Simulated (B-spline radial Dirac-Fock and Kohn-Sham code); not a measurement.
# Core-level shifts of curium with charge state

These are calculated numbers from a radial atomic solver; the model is relaxed Dirac-Fock hole states (ΔSCF) with Breit and QED corrections and a finite nucleus. Each ion is free and in its tabulated ground configuration. Correlation energy is missing from these numbers.

Reference: Cm¹⁷⁺, [Xe] 4f14 5d10 6s1, with K 128581.7 eV, M2 6299.0 eV, M3 5198.8 eV, N3 1559.2 eV, N7 820.1 eV, Kα1 (K-L3) 109260.0 eV, Kβ1 (K-M3) 123382.9 eV, Lℓ (L3-M1) 12624.0 eV. Shifts from it, in eV (a dash: the subshell is empty, belongs to an open shell averaged over j, or its hole state is left out as unreliable):

```
  ion   configuration       K      M2      M3      N3      N7    Kα1     Kβ1      Lℓ
Cm¹⁸⁺  [Xe] 4f14 5d10   +27.5   +26.1   +26.0   +25.4   +25.5  +0.94   +1.47   +0.56
Cm¹⁹⁺   [Xe] 4f14 5d9   +65.4   +63.0   +62.7   +60.4   +60.5  +0.98   +2.71   +1.66
Cm²⁰⁺   [Xe] 4f14 5d8  +104.1  +100.6  +100.1   +96.0   +96.1  +1.02   +4.05   +2.83
Cm²¹⁺   [Xe] 4f14 5d7  +143.7  +138.9  +138.2  +132.2  +132.4  +1.09   +5.50   +4.09
Cm²²⁺   [Xe] 4f14 5d6  +184.0  +177.9  +177.0  +169.0  +169.2  +1.16   +7.04   +5.42
Cm²³⁺   [Xe] 4f14 5d5  +225.1  +217.7  +216.4  +206.4  +206.6  +1.26   +8.69   +6.83
Cm²⁴⁺   [Xe] 4f14 5d4  +267.0  +258.1  +256.6  +244.4  +244.6  +1.37  +10.44   +8.32
Cm²⁵⁺   [Xe] 4f14 5d3  +309.7  +299.2  +297.4  +282.9  +283.2  +1.49  +12.30   +9.89
Cm²⁶⁺   [Xe] 4f14 5d2  +353.2  +341.1  +338.9  +321.9  +322.3  +1.64  +14.27  +11.54
Cm²⁷⁺   [Xe] 4f14 5d1  +397.5  +383.6  +381.1  +361.5  +362.0  +1.80  +16.34  +13.28
```

Over this range K (1s) moves by +397.5 eV and Kα1 by +1.8 eV: a line is a difference of two levels that shift in the same direction.
